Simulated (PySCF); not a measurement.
Geometries of 3 isomers of C3H10O2Si, from PySCF 2.14.0, PBE0-D3(BJ)/def2-SVP geometry optimisation, gas phase. One conformer each, no zero-point energy, no frequencies.

Question: Which isomer lies lowest at this level?
A.
```xyz
16
angstrom
C     -2.067   -0.959   -0.795
O     -1.238    0.163   -0.660
Si    -0.293    0.462    0.677
C      0.564    2.076    0.340
O      0.778   -0.790    0.918
C      1.795   -1.131    0.017
H     -2.378   -1.048   -1.848
H     -2.979   -0.869   -0.178
H     -1.553   -1.894   -0.510
H     -1.117    0.468    1.917
H      1.255    2.333    1.157
H     -0.171    2.888    0.239
H      1.138    2.024   -0.598
H      2.254   -2.078    0.340
H      2.591   -0.365   -0.017
H      1.414   -1.271   -1.011
```
B.
```xyz
16
angstrom
C     -1.307   -1.257   -0.514
C     -0.506   -0.128    0.106
C     -1.188    1.221   -0.040
O      0.763   -0.102   -0.517
Si     2.191    0.422    0.144
O      3.425   -0.550   -0.373
H     -1.445   -1.075   -1.591
H     -2.297   -1.344   -0.043
H     -0.777   -2.213   -0.394
H     -0.376   -0.340    1.187
H     -0.596    2.015    0.442
H     -1.297    1.476   -1.106
H     -2.186    1.214    0.423
H      2.564    1.782   -0.319
H      2.016    0.389    1.633
H      3.304   -1.497   -0.255
```
C.
```xyz
16
angstrom
C      2.392   -0.265   -0.049
C      0.963   -0.542   -0.457
O      0.117    0.427    0.105
Si    -1.509    0.587   -0.223
C     -2.523   -0.754    0.565
O     -2.001    2.023    0.438
H      3.075   -1.016   -0.475
H      2.487   -0.287    1.047
H      2.704    0.730   -0.397
H      0.668   -1.556   -0.121
H      0.878   -0.540   -1.562
H     -1.663    0.582   -1.715
H     -3.596   -0.594    0.379
H     -2.253   -1.744    0.166
H     -2.360   -0.763    1.654
H     -1.480    2.796    0.203
```

Answer: C. That is `CCO[Si@@H](C)O`, 8.3 kcal/mol below the next.

| SMILES | atoms numbered as above | E (Eh) | relative (kcal/mol) | relative (kJ/mol) | dipole (D) |
| --- | --- | --- | --- | --- | --- |
| CCO[Si@@H](C)O | [CH3:1][CH2:2][O:3][Si@@H:4]([CH3:5])[OH:6] | -559.65547 | 0.0 | 0.0 | 1.31 |
| CC(C)O[SiH2]O | [CH3:1][CH:2]([CH3:3])[O:4][SiH2:5][OH:6] | -559.64224 | 8.3 | 34.7 | 2.11 |
| CO[SiH](C)OC | [CH3:1][O:2][SiH:3]([CH3:4])[O:5][CH3:6] | -559.63420 | 13.3 | 55.8 | 0.89 |

As drawn, the lowest has an O–H bond, which the highest lacks.

Run times: 3 timed runs behind this (PBE0-D3(BJ)/def2-SVP geometry optimisation; inputs of 16 atoms) took 60 to 80 s of wall time each, on one thread (processor not recorded).
